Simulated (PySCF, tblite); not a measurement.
Isomers of C5H11PS. Method: GFN2-xTB as coded in tblite; computed harmonic values from a numerical Hessian at the method's own geometry, unscaled. This tight-binding method is rough: wavenumbers can miss measured ones by several per cent, in bad cases by 10 to 20. Modes of hydrogen on phosphorus can be 10 to 20 % off. One conformer each.

Electronic energies: PBE0/pcSseg-1 single points on the GFN2-xTB geometries (PySCF, gas phase).

```tsv
SMILES	electronic energy, lowest = 0 (kcal/mol)
CSCPC1CC1	39.6
C=CP(C)CSC	33.9
C/C=C/P(C)(C)=S	0.0
CC(C)[C@@H]1C[P@H]1=S	22.1
CC[P@H](=S)C1CC1	14.1
```

Q: How do GFN2-xTB zero-point energies change the relative energies?

A: 
| SMILES | ZPE (kcal/mol) | of it from modes above 1550 cm⁻¹ | electronic (kcal/mol) | with ZPE, lowest = 0 (kcal/mol) | lowest mode (cm⁻¹) | rings |
| --- | --- | --- | --- | --- | --- | --- |
| C/C=C/P(C)(C)=S | 90.6 | 49.8 | 0.0 | 0.0 | 63 | 0 |
| CC[P@H](=S)C1CC1 | 92.1 | 46.4 | 14.1 | 15.6 | 42 | 1 |
| CC(C)[C@@H]1C[P@H]1=S | 92.3 | 46.4 | 22.1 | 23.8 | 60 | 1 |
| C=CP(C)CSC | 89.9 | 49.8 | 33.9 | 33.2 | 28 | 0 |
| CSCPC1CC1 | 90.7 | 46.5 | 39.6 | 39.7 | 33 | 1 |

The zero-point energies span 2.4 kcal/mol, from `C=CP(C)CSC` to `CC(C)[C@@H]1C[P@H]1=S`. The order is unchanged.

Q: And how do the electronic energies of GFN2-xTB itself compare?

A: `C/C=C/P(C)(C)=S` 1.1; `CC[P@H](=S)C1CC1` 0.0; `CC(C)[C@@H]1C[P@H]1=S` 10.2; `C=CP(C)CSC` 36.6; `CSCPC1CC1` 30.9 kcal/mol, lowest = 0. Against the energies above, taken from the same isomer `C/C=C/P(C)(C)=S`, the largest difference is 15.2 kcal/mol.

Q: What do entropy and thermal enthalpy add at 298.15 K and 1 bar (rigid rotor, harmonic oscillator, one conformer each)?

A: 
```
               SMILES  point group  symmetry number  S (cal/(mol K))  H − H(0) (kcal/mol)  ZPE + H − H(0) − TS (kcal/mol)
      C/C=C/P(C)(C)=S           Cs                1            100.6                 7.33                            67.9
     CC[P@H](=S)C1CC1           C1                1             95.8                 6.42                            69.9
CC(C)[C@@H]1C[P@H]1=S           C1                1             94.6                 6.41                            70.5
           C=CP(C)CSC           C1                1            104.8                 7.42                            66.1
            CSCPC1CC1           C1                1             99.4                 6.69                            67.8
```

Wall-clock times with 18 atoms in the input, where recorded: PBE0/pcSseg-1 NMR shielding in PySCF (5 runs), 27 to 36 s each. They ran on one thread of Arm Neoverse V1 (where recorded). Some hosts were shared, so the times are rough.
